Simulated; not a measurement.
All-electron atom: Pd14+ in [Ar] 3d10 4s2 4d2 (not the ground configuration). All-electron calculation, Dirac Kohn-Sham, PBE, spin-unpolarised, spherical densities, finite nucleus; open shells are shared between the two j in proportion to 2j + 1; Fermi nuclear charge, rms radius 4.5318 fm. Program: a radial shooting solver on a logarithmic mesh with Libxc functionals.

X-ray form factor f0, the Fourier transform of the density (f0(0) = 32):

sin(theta)/lambda (1/angstrom),f0 (electrons)
0.05,31.880
0.1,31.528
0.15,30.962
0.2,30.211
0.25,29.311
0.3,28.300
0.4,26.097
0.5,23.849
0.6,21.710
0.8,17.937
1,14.778
1.25,11.563
1.5,9.165
2,6.464

Run time: the calculation behind this took 0.12 s on one thread (processor not recorded).
